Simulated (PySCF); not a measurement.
Below is a simulated gas-phase Cl 2p photoelectron spectrum of B(NCMe)Cl3, `CC#N->B(Cl)(Cl)Cl`.

Every computed line was given a Gaussian of 0.8 eV full width at half maximum and an area set by the number of equivalent atoms (split 2:1 within a doublet); the highest printed point is 100. The calculation used delta-SCF UKS SCAN, pcX-2 on the ionised atom, pcseg-1 elsewhere, spin-free X2C (PySCF 2.14.0).

binding energy (eV), intensity and a bar:
```
    204.0          0 
    204.1          1 
    204.2          1 
    204.3          3 #
    204.4          6 ##
    204.5         12 ####
    204.6         22 ######
    204.7         35 ##########
    204.8         51 ###############
    204.9         69 #####################
    205.0         85 #########################
    205.1         96 #############################
    205.2        100 ##############################
    205.3         95 #############################
    205.4         83 #########################
    205.5         67 ####################
    205.6         49 ###############
    205.7         33 ##########
    205.8         21 ######
    205.9         13 ####
    206.0          8 ##
    206.1          7 ##
    206.2          9 ###
    206.3         14 ####
    206.4         21 ######
    206.5         30 #########
    206.6         38 ###########
    206.7         45 ##############
    206.8         49 ###############
    206.9         49 ###############
    207.0         45 ##############
    207.1         38 ###########
    207.2         29 #########
    207.3         21 ######
    207.4         13 ####
    207.5          8 ##
    207.6          4 #
    207.7          2 #
    207.8          1 
    207.9          0 
    208.0          0
```

Count the maxima, the lines and the sites behind this envelope.

The curve has 2 maxima (at 205.2 and 206.8 eV). Under it lie 2 lines from 1 inequivalent chlorine site, drawn as a 2p3/2, 2p1/2 pair.

Decompose the envelope and assign each component. Bonds: B1–N2, B1–Cl8, B1–Cl9, B1–Cl10, N2–C3, C3–C4. Hydrogens: H5, H6, H7 on C4.

| position (eV) | relative area | line | atoms | environment |
| --- | --- | --- | --- | --- |
| 205.19 | 2.00 | Cl 2p3/2 | Cl8/Cl9/Cl10 | chlorine bonded to B |
| 206.85 | 1.00 | Cl 2p1/2 | Cl8/Cl9/Cl10 | chlorine bonded to B |

Shake-up satellites, vibrational structure and lifetime widths aren't simulated. Atoms equivalent by their bonding share one computed value, that of the first of them. 2p3/2 and 2p1/2 are the ΔSCF energy of one spin-free 2p hole plus the eigenvalues of a spin–orbit and ligand-field matrix of the shell. 2p1/2 minus 2p3/2 (ligand field included): Cl 1.65 eV. Geometry: PBE0-D3(BJ)/def2-SVP; no solvent, vibrations or thermal averaging.

Time: 34 s of wall time; peak memory 0.54 GiB. Hardware: Arm Neoverse V2, one thread, no GPU, shared host with 192 logical CPUs at a one-minute load of 37.
